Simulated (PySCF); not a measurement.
Work out the structure from these simulated measurements.

Formula: C7H10.

| Property | Result |
| --- | --- |
| 13C NMR | chemical shifts (computed TMS as zero) by class: 148.8 (3 C), 121.9 (3 C), 60.4 (1 C) ppm [GIAO PBE0/pcSseg-1] |
| UV, strongest line | among the 8 lowest singlet transitions: S2 at 6.84 eV (181 nm, f = 0.374) [TDDFT CAM-B3LYP/def2-SVPD] |
| UV, first state | lowest singlet excitation: 6.83 eV (182 nm, f = 0.114) [TDDFT CAM-B3LYP/def2-SVPD] |
| 1H NMR | chemical shifts (computed TMS as zero) by class: 5.99 (3 H), 5.43 (3 H), 5.40 (3 H), 3.35 (1 H) ppm [GIAO PBE0/pcSseg-1] |
| Dipole | 0.07 D [CAM-B3LYP/def2-SVPD] |
| Polarisability | 85.1 au [CAM-B3LYP/def2-SVPD] |
| Rotational structure | rotational constants A, B, C: 3.116, 2.211, 1.414 GHz [GFN2-xTB] |
| Triplet | lowest triplet excitation (Tamm–Dancoff): 4.40 eV [TDA CAM-B3LYP/def2-SVPD] |
| Couplings | largest of the computed one-bond spin–spin couplings (means over like bonds): 13C–1H +163.3 (×3), 13C–1H +162.2 (×3), 13C–1H +161.9 (×3), 13C–1H +135.9, 13C–13C +78.9 (×3), 13C–13C +42.2 (×3) Hz [B3LYP/pcJ-1, spin–dipole term left out] |

Electronic properties: PySCF, gas phase, density fitting. Levels stand in brackets. Isolated species at its GFN2-xTB geometry (one conformer only). NMR classes are plain means over equivalent atoms (diastereotopic ones count apart unless rotation or inversion swaps them), as if these changed places fast.

Question: Propose a structure and show how it fits.

Answer: Numbering: `[CH2:1]=[CH:2][CH:3]([CH:4]=[CH2:5])[CH:6]=[CH2:7]`. Its formula, C7H10, gives 3 degrees of unsaturation: 0 rings and 3 π bonds in the structure found. 7 carbons fall into 3 classes; from least to most shielded: alkene CH carbon [C2/C4/C6] (148.8 ppm, 3 C, up to 3.0 ppm apart in this geometry), terminal =CH2 carbon [C1/C5/C7] (121.9 ppm, 3 C, up to 2.4 ppm apart in this geometry), allylic carbon [C3] (60.4 ppm). Hydrogen classes from least to most shielded: 3 H on 3 alkene CH carbons, C2/C4/C6 (5.99 ppm), 3 H on 3 terminal =CH2 carbons, C1/C5/C7 (5.43 ppm), 3 H on 3 terminal =CH2 carbons, C1/C5/C7 (5.40 ppm), 1 H on an allylic carbon, C3 (3.35 ppm). The couplings run between: +163.3 Hz, terminal =CH2 carbon [C1] and its hydrogen (with 2 like pairs); +162.2 Hz, alkene CH carbon [C2] and its hydrogen (with 2 like pairs); +161.9 Hz, terminal =CH2 carbon [C1] and its hydrogen (with 2 like pairs); +135.9 Hz, allylic carbon [C3] and its hydrogen; +78.9 Hz, terminal =CH2 carbon [C1] and alkene CH carbon [C2] (with 2 like pairs); +42.2 Hz, alkene CH carbon [C2] and allylic carbon [C3] (with 2 like pairs). The optimised geometry has point group C1 and is an asymmetric top. Structure: `C(C(C=C)C=C)=C`. Computed isomers that give other values at the same levels: `C=C/C=C/C(=C)C` (13C chemical shifts (computed TMS as zero) by class: 150.1 (1 C), 146.1 (1 C), 143.7 (1 C), 137.6 (1 C), 125.7 (1 C), 124.9 (1 C), 21.4 (1 C) ppm); `C[C@@H]1[C@H]2C[C@@H]3[C@H]2[C@H]13` (13C chemical shifts (computed TMS as zero) by class: 46.6 (1 C), 45.1 (1 C), 38.0 (1 C), 34.4 (1 C), 26.9 (1 C), 21.2 (1 C), 20.1 (1 C) ppm); `C=CC(=C)/C=C\C` (13C chemical shifts (computed TMS as zero) by class: 153.0 (1 C), 145.3 (1 C), 139.5 (1 C), 134.0 (1 C), 124.9 (1 C), 124.4 (1 C), 20.1 (1 C) ppm). The assignments are read from this structure; whether some other isomer fits the data as well wasn't checked.

Shape of the structure used: `[CH2:1]=[CH:2][CH:3]([CH:4]=[CH2:5])[CH:6]=[CH2:7]`: C1–C2–C3–C4 117°, C2–C3–C4–C5 131°, C2–C3–C6–C7 123°.

Wall time of the runs with 17 atoms in the input: PBE0/pcSseg-1 NMR shielding (4 runs), 16 to 32 s each; TDDFT CAM-B3LYP/def2-SVPD, 60 s; B3LYP/pcJ-1 indirect spin-spin coupling, 2.3 min. They ran on one thread of Arm Neoverse V1 (where recorded). The times give a sense of scale, and aren't a controlled comparison. Some hosts were shared with other jobs.
